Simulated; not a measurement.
Consider the substitution at a C–Si bond: `OC(F)[SiH](F)F` + `O[SiH2]O` → `O[SiH2]OC(O)F` + `F[SiH2]F`.

Gas-phase electronic energies from the program, PBE0-D4/def2-TZVP geometries. CCSD(T)/CBS is the MP2 limit (def2-TZVPP, def2-QZVPP) plus CCSD(T) − MP2 in def2-TZVPP, frozen cores. This one scheme is used for every species. DFT in def2-TZVPP. B3LYP here is the variant with VWN-RPA as its local correlation; programs differ in this. Each species was taken in one conformer, which may not be the lowest.

```csv
level,ΔE (kcal/mol),difference from CCSD(T)/CBS
PBE-D4,0.1,0.9
r2SCAN-D4,-1.9,-1.1
B3LYP-D4,-0.9,-0.1
ωB97M-V,-1.5,-0.7
B2PLYP,-1.3,-0.5
PBE0,-1.0,-0.2
HF/def2-TZVPP,-5.1,-4.3
MP2/def2-TZVPP,-1.7,-0.9
SCS-MP2/def2-TZVPP,-2.2,-1.4
CCSD/def2-TZVPP,-2.2,-1.4
CCSD(T)/def2-TZVPP,-2.2,-1.4
HF/def2-QZVPP,-5.1,-4.3
MP2/def2-QZVPP,-0.9,-0.1
SCS-MP2/def2-QZVPP,-1.3,-0.5
HF/CBS(def2),-5.1,-4.3
CCSD/CBS(def2),-0.8,0.0
CCSD(T)/CBS,-0.8,0
```

Largest T1 diagnostic among the species: 0.012.

From PBE to PBE0 (25 % exact exchange), in def2-TZVPP and without D4, ΔE moves by −1.2 kcal/mol. In def2-TZVPP, CCSD(T) changes the Hartree–Fock value by +2.9 kcal/mol (the triples alone add −0.0 kcal/mol) and MP2 changes it by +3.4 kcal/mol.

CCSD(T)/CBS has its own doubt, a few kJ/mol and more with outer-core shells, so smaller differences from it don't rank the levels.

Wall times of runs on species here (5 to 11 atoms): PBE-D4/def2-TZVPP single point (4 runs), 0.55 to 2.9 s each; B3LYP-D4/def2-TZVPP single point (4 runs), 0.75 to 5.5 s each; PBE0-D4/def2-TZVP vibrational analysis (2 runs), 4.1 to 27 s each; CCSD(T)/def2-TZVPP single point (4 runs), 1.7 s to 5.9 min each. They ran on 4 threads of Arm Neoverse V1 or Arm Neoverse V2. The hosts were shared with other jobs. The program was a development build.
